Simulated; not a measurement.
Values are calculated unless marked as measured or tabulated.
Neutral roentgenium, configuration [Rn] 5f14 6d10 7s1 (a chosen configuration; the ground configuration is not known). Level of theory: scalar-relativistic Kohn-Sham, Wu-Cohen GGA, spin-polarised, spherical densities, point nucleus; open shells are filled with parallel spins first (spin-orbit coupling, left out, can overturn this in heavy ions) (a radial shooting solver on a logarithmic mesh with Libxc functionals).

X-ray form factor f0, the Fourier transform of the density (f0(0) = 111):

sin(theta)/lambda (1/angstrom),f0 (electrons)
0.05,109.607
0.1,105.889
0.15,100.840
0.2,95.352
0.25,89.954
0.3,84.877
0.4,75.871
0.5,68.269
0.6,61.827
0.8,51.630
1,44.109
1.25,37.305
1.5,32.253
2,24.470

The run behind this took 0.4 s on one thread of Arm Neoverse V2. The host was shared with other jobs, which can slow a run.
